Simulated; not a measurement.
Gas-phase electronic energies from the program, PBE0-D4/def2-TZVP geometries. CCSD(T)/CBS adds triple-zeta CCSD(T) − MP2 to the extrapolated MP2 energy (def2 sets, frozen cores). This one scheme is used for every species. DFT in def2-TZVPP. One conformer a species, not always the lowest.

Consider the formal exchange of groups at the Si–B bond: `CNB[SiH2]C` + `NC=O` → `C[SiH2]C=O` + `CNBN`.

```
  level  ΔE (kcal/mol)
   PBE0           -7.5
r2SCAN0           -8.6
```

(1) What does CCSD(T)/CBS give? (An estimate is asked.)

Largest T1 diagnostic among the species: 0.016.

## Answers

(1) The program gave: -11.1 kcal/mol. The listed levels differ from it by 3.6, 2.5 kcal/mol.

In def2-TZVPP, CCSD(T) changes the Hartree–Fock value by +2.4 kcal/mol (the triples alone add +0.8 kcal/mol) and MP2 changes it by +2.3 kcal/mol. From PBE to PBE0 (25 % exact exchange), in def2-TZVPP and without D4, ΔE moves by −1.0 kcal/mol. Leaving LDA and LC-ωPBE aside and taking each functional with its dispersion term where it has one, the values, not all of them listed here, spread over 5.0 kcal/mol, from ωB97M-V to PBE-D4. LDA lies +1.5 kcal/mol from PBE without D4.

CCSD(T)/CBS has its own doubt, a few kJ/mol and more with outer-core shells, so smaller differences from it don't rank the levels.

Wall times of runs on species here (6 to 15 atoms): PBE-D4/def2-TZVPP single point (4 runs), 0.35 to 3.3 s each; PBE0-D4/def2-TZVP vibrational analysis (4 runs), 7 s to 2.9 min each. They ran on 2 to 4 threads of various AMD EPYC, Arm Neoverse and Intel Xeon processors. The hosts were shared, so the times are rough. The program was a development build.
